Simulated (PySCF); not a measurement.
C2H2Cl2, SMILES Cl/C=C\Cl.

Geometry: ωB97X-D3(BJ)/def2-SVP.

Two levels are set side by side: TDA-PBE/def2-SVPD (PySCF) and TDA-LC-ωPBE/def2-SVPD (PySCF). Vertical, same geometry. The lowest singlet is HOMO→LUMO+1 99 % with PBE and HOMO→LUMO+1 74 %, HOMO→LUMO+6 13 % with the other functional; states are paired by order. Differences are taken from unrounded values.

```csv
quantity,TDA-LC-ωPBE,TDA-PBE,TDA-PBE minus TDA-LC-ωPBE
lowest singlet excitation (eV),6.62,5.64,-0.98
lowest triplet excitation (TDA) (eV),3.86,3.97,0.11
first bright state (f over 0.05) (eV),7.10,6.35,-0.75
its oscillator strength,0.46,0.30,-0.17
```

Functionals without exact exchange tend to place singlet excitations lower, as here. Differences between two approximate levels are no errors against the true value.

Rough cost on one machine, each run with all the roots and properties that it gave: TDA-LC-ωPBE against TDA-PBE about 3 times.
